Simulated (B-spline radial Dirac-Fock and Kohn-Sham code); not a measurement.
## Ionisation of each subshell: Fm⁷⁴⁺

System: the Fm⁷⁴⁺ ion, configuration 1s2 2s2 2p6 3s2 3p6 3d8; nuclear rms radius 5.8852 fm (A = 257).

These are calculated numbers from a B-spline atomic structure program; the model is Dirac-Fock ΔSCF + Breit + QED. The model has no electron correlation. Energies are counted from the vacuum level.

All terms are in eV, carry their sign (relaxation lowers the binding energy) and add up to the binding energy; ⟨r⟩ is the mean radius of the orbital in the initial state.

```csv
subshell,−ε (Koopmans),relaxation,Gaunt,retardation,self-energy,vacuum polarisation,binding energy,⟨r⟩ (bohr)
K,148609.4,-58.82,-709.21,68.04,-484.71,137.84,147562.5,0.012
L1,33226.9,-19.23,-92.06,7.35,-85.18,23.71,33061.5,0.049
L2,32329.7,-24.42,-152.10,12.75,-11.89,3.91,32158.0,0.039
L3,26430.3,-18.14,-91.57,22.67,-8.47,-0.56,26334.3,0.051
M1,12307.7,-2.94,-22.15,2.09,-21.37,5.99,12269.3,0.126
M2,11917.9,-3.76,-35.09,2.71,-3.84,1.15,11879.0,0.117
M3,10426.9,-2.53,-21.22,5.57,-2.78,-0.14,10405.8,0.136
"M4,5",9708.4,-3.51,-13.62,2.04,0.36,-0.16,9693.5,0.121
```

For the deepest level, K (1s), the Breit terms make up -0.435 % of the binding energy, QED -0.235 % and orbital relaxation -0.040 %.

Going to the tabulated ground configuration of the next ion removes an electron from M4,5 (3d), computed at 9693.5 eV. NIST lists 9570 ± 90 eV as the ionisation energy of this species (theoretical), -123.53 eV from the computed value. Where a p, d or f shell is open in either ion the computed value averages over both j values and all terms, while the table refers to the lowest levels; that difference holds spin-orbit splitting (largest in heavy or highly charged ions), term energies where several electrons share open shells, and correlation, and it can reach 10 % or more.
